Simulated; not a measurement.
`C[Si](F)(Cl)Br` + H₂O → `O[Si](F)(Cl)Br` + CH₄ at 500 K and 1 bar (formal hydrolysis of the Si–C bond).

Gas-phase electronic energies from the program, PBE0-D4/def2-TZVP geometries. CCSD(T)/CBS adds triple-zeta CCSD(T) − MP2 to the extrapolated MP2 energy (def2 sets, frozen cores). This one scheme is used for every species. For Br outer-core shells are correlated without core-valence functions, which leaves a few kJ/mol of doubt a bond. Scalar relativity is left out up to krypton. One conformer a species, not always the lowest.

```csv
species,CCSD(T)/CBS energy (Eh),H − E (kJ/mol),S (J/(mol·K))
`C[Si](F)(Cl)Br`,-3462.01883,157.6,418.1
H₂O,-76.37941,73.2,206.3
`O[Si](F)(Cl)Br`,-3497.97222,94.5,406.4
CH₄,-40.46206,135.6,206.8
```

H − E and S are ideal-gas, rigid-rotor, harmonic terms from PBE0-D4/def2-TZVP, for one conformer and one mirror image of each species. 1 Eh = 2625.50 kJ/mol, R = 8.31446 J/(mol·K).

Task: By hand: ΔE, ΔH, ΔS and ΔG.

Result: ΔE = (-3497.97222) + (-40.46206) − (-3462.01883) − (-76.37941) = -0.03604 Eh = -94.6 kJ/mol. Δ(H − E) = 94.5 + 135.6 − 157.6 − 73.2 = -0.7, so ΔH = -95.3 kJ/mol. ΔS = 406.4 + 206.8 − 418.1 − 206.3 = -11.2 J/(mol·K). ΔG = -95.3 − 500 × (-11.2)/1000 = -89.7 kJ/mol.

Task: By hand: the equilibrium constant, and the temperature at which ΔG would vanish if ΔH and ΔS stayed fixed.

Result: log₁₀ K = −ΔG/(RT ln 10) = 9.4. ΔG = 0 at ΔH/ΔS = 8509 K, far beyond where these terms or the molecules hold.

The number of gas molecules stays the same, so ΔS is small and ΔH decides. A doubt of 5 kJ/mol in ΔE shifts log₁₀ K by 0.5 here. Other conformers and mirror images would add mixing entropy, several J/(mol·K) or more a flexible species. These are equilibria of isolated gas molecules and say nothing of rates. Largest T1 diagnostic: 0.009 (customary marks: 0.02 for closed shells, 0.045 for open ones).

Wall times of runs on species here (3 to 8 atoms): PBE0-D4/def2-TZVP relaxation (4 runs), 0.8 to 44 s each; PBE0-D4/def2-TZVP vibrational analysis (4 runs), 0.8 s to 2.5 min each. They ran on 2 to 4 threads (processor not recorded). The program was a development build.
